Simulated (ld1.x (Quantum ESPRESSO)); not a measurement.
# Scattering properties, ultrasoft potential for Cm (Z = 96)

- Element: Cm (Z = 96)
- Generator: ld1.x (Quantum ESPRESSO) 7.5
- Type: ultrasoft
- Functional: PBE
- Relativity: scalar-relativistic
- Frozen core: [Xe] 4f14 5d10
- Valence charge: 18
- Reference configuration: 5f7 6s2 6p6 6d1 7s2 7p0
- Partial waves: 6s (bound): rcut 2.15, rcutus 2.35 bohr; 7s (bound): rcut 2.15, rcutus 2.35 bohr; 6p (bound): rcut 2.85, rcutus 3.40 bohr; 7p (bound, empty): rcut 2.85, rcutus 3.40 bohr; 6d (bound): rcut 3.50, rcutus 3.90 bohr; 6d channel at 0.15 Ry: rcut 3.50, rcutus 3.90 bohr; 5f (bound): rcut 1.20, rcutus 1.70 bohr; 5f channel at -0.05 Ry: rcut 1.20, rcutus 1.70 bohr
- Local potential: all-electron potential smoothed inside 1.40 bohr (lloc = -1)
- Core correction: Bessel-smoothed model core, default radius (core density twice the valence density)
- Augmentation charge: built from norm-conserving waves at rcut, not smoothed further

The phase is arctan(r·u′/u) with u = r·R(r), unwrapped; energies in Ry, scanned from -6 to 5 Ry. A pole is an energy at which the radial function vanishes at the test radius. The pseudo phase is shifted by a multiple of π to meet the all-electron one at the reference energy, and phase errors are pseudo minus all-electron; the curves can meet again beyond the range given. Levels narrower than the energy grid can be missing from the lists of poles. n/a: not evaluated, since a narrow level or a reset projector energy made the automatic matching unsafe.

```tsv
channel	radius (bohr)	reference energy (Ry)	poles, all-electron	poles, pseudo	unbroken range about the reference energy with phases within 0.05 rad	phase error 1 Ry above the reference energy (rad)
s	4.23	-0.33	-4.10, 0.20, 3.53	0.60	not even at the reference energy	+0.126
p	4.23	-0.08	-1.90, 1.08, 4.79	-2.01, 3.02	not even at the reference energy	+0.547
d	4.23	-0.15	0.07, 2.53	-0.36, -0.01, 0.92	not even at the reference energy	-2.471
f	4.23	-0.50	-0.49, 1.76, 4.78	1.68, 4.68	n/a	n/a
```

A Bessel basis up to 400 Ry misses an occupied level by 0.13 Ry, so cutoffs and ghosts were not judged. Its overlap operator is not positive definite in a basis up to 400 Ry (lowest eigenvalue s -0.19, p -1.12), so the file is unfit for use: the generalised eigenproblem breaks down once the basis is large enough, and its test numbers describe a broken file. The potential misses its own reference levels by up to 1.8 eV, so it is not fit for use.

Phases in the d channel:

| E (Ry) | all-electron | pseudo |
| --- | --- | --- |
| -6.00 | 1.474 | 4.615 |
| -5.74 | 1.471 | 4.613 |
| -5.48 | 1.469 | 4.611 |
| -5.22 | 1.466 | 4.608 |
| -4.96 | 1.464 | 4.605 |
| -4.70 | 1.461 | 4.602 |
| -4.44 | 1.458 | 4.599 |
| -4.18 | 1.454 | 4.596 |
| -3.92 | 1.450 | 4.592 |
| -3.66 | 1.446 | 4.587 |
| -3.40 | 1.441 | 4.582 |
| -3.14 | 1.435 | 4.577 |
| -2.88 | 1.429 | 4.571 |
| -2.62 | 1.422 | 4.564 |
| -2.36 | 1.414 | 4.555 |
| -2.10 | 1.403 | 4.545 |
| -1.84 | 1.391 | 4.532 |
| -1.58 | 1.375 | 4.516 |
| -1.32 | 1.355 | 4.493 |
| -1.06 | 1.324 | 4.459 |
| -0.80 | 1.274 | 4.397 |
| -0.54 | 1.163 | 4.221 |
| -0.28 | 0.552 | -0.318 |
| -0.02 | -1.445 | -1.565 |
| 0.24 | -1.699 | -1.792 |
| 0.50 | -1.842 | -3.010 |
| 0.76 | -2.062 | -4.612 |
| 1.02 | -2.754 | -4.753 |
| 1.28 | -4.017 | -4.821 |
| 1.54 | -4.415 | -4.876 |
| 1.80 | -4.557 | -4.936 |
| 2.06 | -4.632 | -5.016 |
| 2.32 | -4.681 | -5.144 |
| 2.58 | -4.719 | -5.397 |
| 2.84 | -4.753 | -5.994 |
| 3.10 | -4.787 | -6.862 |
| 3.36 | -4.828 | -7.311 |
| 3.62 | -4.885 | -7.504 |
| 3.88 | -4.985 | -7.606 |
| 4.14 | -5.239 | -7.668 |
| 4.40 | -6.345 | -7.710 |
| 4.66 | -7.371 | -7.740 |
| 4.92 | -7.607 | -7.764 |

Run time: the run behind this needed 2.9 s (wall time) on one thread (processor not recorded).
